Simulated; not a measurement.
Reaction (substitution at a C–B bond): `C=CB(C)Cl` + `O[Si](O)(O)O` → `C=CO[Si](O)(O)O` + `CBCl`

Calculated with an electronic-structure code (gas phase, PBE0-D4/def2-TZVP geometries, no zero-point term in ΔE). CBS: MP2 limit from def2 TZ/QZ plus the TZ coupled-cluster correction, frozen cores. This one scheme is used for every species. Functionals use def2-TZVPP. B3LYP here is the variant with VWN-RPA as its local correlation; programs differ in this. One conformer a species, not always the lowest.

```tsv
level	ΔE (kJ/mol)	difference from CCSD(T)/CBS
r2SCAN-D4	86.7	-8.1
B3LYP-D4	83.0	-11.8
ωB97X-V	83.6	-11.2
B2PLYP	89.1	-5.7
PBE	85.4	-9.4
PBE0	88.5	-6.3
B3LYP	84.4	-10.4
HF/def2-TZVPP	83.7	-11.1
MP2/def2-TZVPP	98.5	3.7
CCSD/def2-TZVPP	91.3	-3.5
CCSD(T)/def2-TZVPP	92.0	-2.8
HF/def2-QZVPP	82.9	-11.9
MP2/def2-QZVPP	99.9	5.1
SCS-MP2/def2-QZVPP	94.8	0.0
HF/CBS(def2)	82.8	-12.0
CCSD/CBS(def2)	94.1	-0.7
CCSD(T)/CBS	94.8	0
```

Largest T1 diagnostic among the species: 0.012.

In def2-TZVPP, CCSD(T) changes the Hartree–Fock value by +8.3 kJ/mol (the triples alone add +0.7 kJ/mol) and MP2 changes it by +14.8 kJ/mol. From PBE to PBE0 (25 % exact exchange), in def2-TZVPP and without D4, ΔE moves by +3.1 kJ/mol.

CCSD(T)/CBS has its own doubt, a few kJ/mol and more with outer-core shells, so smaller differences from it don't rank the levels.

Wall times of runs on species here (7 to 13 atoms): PBE0-D4/def2-TZVPP single point (4 runs), 1.9 to 5 s each on 2 to 4 threads, plus one NVIDIA H100 GPU for one of the runs; PBE0-D4/def2-TZVP vibrational analysis (3 runs), 52 s to 4.1 min each on 2 to 4 threads. They ran on AMD EPYC 7R13 or Arm Neoverse V2 (where recorded). Some hosts and some GPUs were shared, and the program was a development build.
